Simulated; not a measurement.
Consider the redistribution: `[OH][Sn]([OH])([F])[Br]` + `OC(O)=[Se]` → `[OH][Sn]([OH])([OH])[Br]` + `OC(F)=[Se]`.

Program: an electronic-structure code. Geometries: PBE0-D4/def2-TZVP. ΔE: electronic, gas phase. CCSD(T)/CBS is the MP2 limit (def2-TZVPP, def2-QZVPP) plus CCSD(T) − MP2 in def2-TZVPP, frozen cores. Functionals use def2-TZVPP. def2 core potentials past Kr. For Br, Se, Sn outer-core shells are correlated without core-valence functions, which leaves a few kJ/mol of doubt a bond. Scalar relativity is left out up to krypton. One conformer a species, not always the lowest.

`[OH][Sn]([OH])([F])[Br]`:

Cartesian coordinates in Å:
```
O -1.108 -0.675 -1.012
Sn 0.265 0.270 -0.028
O -0.171 0.178 1.849
F 1.886 -0.669 -0.380
Br 0.621 2.582 -0.674
H -0.775 -1.097 -1.810
H -0.717 -0.588 2.054
```

`OC(O)=[Se]`:

Cartesian coordinates in Å:
```
O -1.246 -0.254 -0.308
C 0.008 -0.006 -0.003
O 0.072 1.086 0.726
Se 1.415 -1.003 -0.503
H -1.254 -1.060 -0.842
H 1.005 1.236 0.931
```

`[OH][Sn]([OH])([OH])[Br]`:

Cartesian coordinates in Å:
```
O 0.337 -1.363 -1.173
Sn 0.155 0.185 -0.015
O -1.726 0.379 0.423
O 1.046 -0.051 1.687
Br 1.121 2.116 -1.176
H 0.961 -1.220 -1.891
H -2.307 0.042 -0.265
H 0.413 -0.088 2.411
```

`OC(F)=[Se]`:

```xyz
5

O     0.067    0.591    0.865
C    -0.148    0.068   -0.317
F    -0.799    0.939   -1.039
Se    0.331   -1.532   -0.897
H     0.549   -0.066    1.387
```

```
             level  ΔE (kJ/mol)
           ωB97X-V         76.1
               PBE         72.4
      MP2/def2-SVP         81.3
SCS-MP2/def2-TZVPP         70.3
```

What does CCSD(T)/CBS give? (Best estimate.)

Computed: +72.9 kJ/mol. The listed levels differ from it by 3.2, -0.5, 8.4, -2.6 kJ/mol.

Largest T1 diagnostic among the species: 0.016.

From BLYP to BHLYP (50 % exact exchange), in def2-TZVPP and without D4, ΔE moves by +7.4 kJ/mol. In def2-TZVPP, CCSD(T) changes the Hartree–Fock value by −14.5 kJ/mol (the triples alone add −2.3 kJ/mol) and MP2 changes it by −14.4 kJ/mol.

CCSD(T)/CBS has its own doubt, a few kJ/mol and more with outer-core shells, so smaller differences from it don't rank the levels.

Wall times of runs on species here (5 to 8 atoms): PBE0-D4/def2-TZVPP single point (4 runs), 2.5 to 9.6 s each; wB97X-V/def2-TZVPP single point (4 runs), 7 to 24 s each; CCSD(T)/def2-SVP single point (4 runs), 3.9 to 40 s each; PBE0-D4/def2-TZVP relaxation (4 runs), 23 s to 2.4 min each; PBE0-D4/def2-TZVP vibrational analysis (4 runs), 70 s to 6.4 min each; CCSD(T)/def2-TZVPP single point (4 runs), 58 s to 12 min each. They ran on 2 to 4 threads of various AMD EPYC and Arm Neoverse processors. The hosts were shared, so the times are rough. The program was a development build.
